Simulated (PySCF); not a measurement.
Dipole response of U (uranium, neutral)

[Rn] 5f3 6d1 7s2, one real determinant. Calculation: PySCF 2.14, in ANO-RCC-VTZP; scalar relativity by spin-free X2C-1e. Coupled (time-dependent) response in atomic units; α is the mean over directions. The basis has no added diffuse functions, which lowers α and C₆.

```tsv
method	mean α (bohr³)	α xx, yy, zz	C₆ (like pair)	S(−4)
PBE0	152.5	153.8, 153.8, 149.8	2589	10590
```

S(−4) is the Cauchy moment in α(ω) = α(0) + S(−4) ω² + …

Reference α: 129 ± 17 bohr³ (recommended; Schwerdtfeger and Nagle, table of static dipole polarizabilities (2023 update)).

Spin-orbit coupling is absent.

α(iu) at PBE0:

```json
{"u (hartree)": "0", "α(iu) (bohr³)": "152.5"}
{"u (hartree)": "0.0500", "α(iu) (bohr³)": "132.4"}
{"u (hartree)": "0.100", "α(iu) (bohr³)": "98.64"}
{"u (hartree)": "0.200", "α(iu) (bohr³)": "53.66"}
{"u (hartree)": "0.300", "α(iu) (bohr³)": "33.87"}
{"u (hartree)": "0.500", "α(iu) (bohr³)": "18.69"}
{"u (hartree)": "0.750", "α(iu) (bohr³)": "11.70"}
{"u (hartree)": "1.00", "α(iu) (bohr³)": "8.311"}
{"u (hartree)": "1.50", "α(iu) (bohr³)": "4.968"}
{"u (hartree)": "2.00", "α(iu) (bohr³)": "3.363"}
{"u (hartree)": "3.00", "α(iu) (bohr³)": "1.886"}
{"u (hartree)": "5.00", "α(iu) (bohr³)": "0.8676"}
```

A single London oscillator, α(iu) = α/(1 + u²/ω²), gives C₆ = (3/4) ω α². Matching the computed C₆ needs ω = 4 × 2589 / (3 × 152.5²) = 0.148 hartree.

The components differ because the open shell of this determinant is not spherical; for a pure term their mean is the scalar polarisability.

⟨L²⟩ = 40.14 against 72 for a pure L term, so this real determinant mixes terms. Spin-orbit coupling, absent here, splits the open shell strongly.

The PySCF run behind this took 1.7 min of wall time on 2 threads of Arm Neoverse V1. The host was shared with other jobs. Work shared with other runs, such as the integrals, isn't counted.
